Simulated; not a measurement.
Exchange energies: the exact (Fock) value of the Kohn-Sham orbitals and density-functional approximations, as 100 (|E| - |E exact|)/|E exact|, negative where the magnitude is too small. Species: Ag32+ [Ne] 3s2 3p3; Pb2+ [Hg]; Hg [Hg]; P [Ne] 3s2 3p3; Lr3+ [Rn] 5f14. Method: non-relativistic Kohn-Sham, PBE, spin-polarised, spherical densities, point nucleus; computed with a radial shooting solver on a logarithmic mesh with Libxc functionals. Every spin shell is full or empty, so the densities are truly spherical. Functionals are evaluated on that one density, not self-consistently.

[
 {"functional": "exact (hartree)", "Ag32+": "-89.9928", "Pb2+": "-358.644", "Hg": "-345.057", "P": "-22.6052", "Lr3+": "-519.344"},
 {"functional": "LDA", "Ag32+": "-7.03", "Pb2+": "-3.76", "Hg": "-3.77", "P": "-8.08", "Lr3+": "-3.36"},
 {"functional": "PBEsol", "Ag32+": "-3.09", "Pb2+": "-1.78", "Hg": "-1.77", "P": "-3.52", "Lr3+": "-1.59"},
 {"functional": "RPBE", "Ag32+": "-0.02", "Pb2+": "-0.23", "Hg": "-0.20", "P": "+0.06", "Lr3+": "-0.21"},
 {"functional": "PW86", "Ag32+": "+0.31", "Pb2+": "-0.40", "Hg": "-0.36", "P": "+0.55", "Lr3+": "-0.45"},
 {"functional": "WC", "Ag32+": "-1.32", "Pb2+": "-0.62", "Hg": "-0.59", "P": "-1.61", "Lr3+": "-0.53"},
 {"functional": "AM05", "Ag32+": "-6.19", "Pb2+": "-3.57", "Hg": "-3.58", "P": "-7.04", "Lr3+": "-3.20"},
 {"functional": "SOGGA", "Ag32+": "-3.13", "Pb2+": "-1.79", "Hg": "-1.78", "P": "-3.56", "Lr3+": "-1.60"},
 {"functional": "EV93", "Ag32+": "+0.77", "Pb2+": "-0.52", "Hg": "-0.49", "P": "+1.35", "Lr3+": "-0.55"},
 {"functional": "TPSS", "Ag32+": "+0.10", "Pb2+": "-0.44", "Hg": "-0.40", "P": "+0.25", "Lr3+": "-0.46"},
 {"functional": "r2SCAN", "Ag32+": "-0.09", "Pb2+": "-0.18", "Hg": "-0.16", "P": "+0.04", "Lr3+": "-0.22"},
 {"functional": "MS2", "Ag32+": "-0.12", "Pb2+": "-0.67", "Hg": "-0.64", "P": "+0.14", "Lr3+": "-0.66"}
]

Run times: 5 timed runs behind this took 0.08 to 0.25 s of wall time each (median 0.22 s), on one thread (processor not recorded).
